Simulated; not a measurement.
Species: BeCl (charge 0, doublet). SMILES: [Be][Cl]
Geometry: optimised at B3LYP-D3(BJ)/def2-TZVP.

Quantity: vertical electron affinity (to the singlet state of charge -1; a negative value means that the extra electron is unbound and the number depends on the basis; each state is the SCF solution reached for its spin; for the singlet the Hartree-Fock reference is unstable and T1 is 0.015), in eV. Cores are frozen in MP2, double hybrids, RPA and coupled cluster. Open shells: UHF or UKS. Spin-orbit coupling is left out. Non-relativistic. Anions need diffuse functions: plain sets have none, and the def2-D sets add few, on some elements no p functions. 

| level | program | vertical electron affinity (eV) |
|---|---|---|
| CAM-B3LYP/def2-TZVPD | unnamed code | 1.02 |
| wB97M-V/def2-TZVPD | unnamed code | 1.11 |
| wB97X/def2-TZVPD | unnamed code | 1.07 |
| MP2/def2-TZVPPD | unnamed code | 0.77 |
| RI-MP2/def2-TZVPPD | unnamed code | 0.77 |
| CCSD/def2-SVPD | unnamed code | 0.85 |
